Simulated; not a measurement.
AlMe2Cl (C₂H₆AlCl), relaxed as a singlet with RKS PBE-D4/def2-SVP, starting from the GFN2-xTB geometry. Force threshold 0.02 eV/Å.

Start:

```xyz
10

Al    0.463   -0.268    0.389
C    -1.255    0.295    1.231
H    -2.109   -0.266    0.841
H    -1.482    1.349    1.048
H    -1.245    0.150    2.316
C     0.872   -0.073   -1.552
H     0.933    0.974   -1.860
H     0.106   -0.528   -2.187
H     1.828   -0.539   -1.814
Cl    1.890   -1.095    1.587
```

**Question.** Estimate the energy that the relaxation releases and the steps that it takes.

**Answer.** 12.3 kJ/mol, in 4 steps; 4.2 s on 4 threads of Arm Neoverse V1 on a shared host. No frequencies were taken in this run, so the end may be a saddle point.

**Question.** Does the start keep its bonding?

**Answer.** By distances, no bond broke or formed. The bond that changes most is Al1–Cl10, from 2.04 to 2.13 Å (atoms count from 1).

**Question.** Predict the relaxed structure.

**Answer.** 
```xyz
10

Al    0.4442   -0.2591    0.3741
C    -1.2383    0.2928    1.2087
H    -2.0888   -0.2920    0.7959
H    -1.4570    1.3607    0.9919
H    -1.2336    0.1576    2.3086
C     0.8544   -0.0721   -1.5309
H     0.9080    1.0018   -1.8134
H     0.0542   -0.5222   -2.1570
H     1.8181   -0.5442   -1.8077
Cl    1.9386   -1.1233    1.6300
```
Bond lengths: 2 × Al–C 1.96 Å; 1 × Al–Cl 2.13 Å; 6 × C–H 1.11 Å.
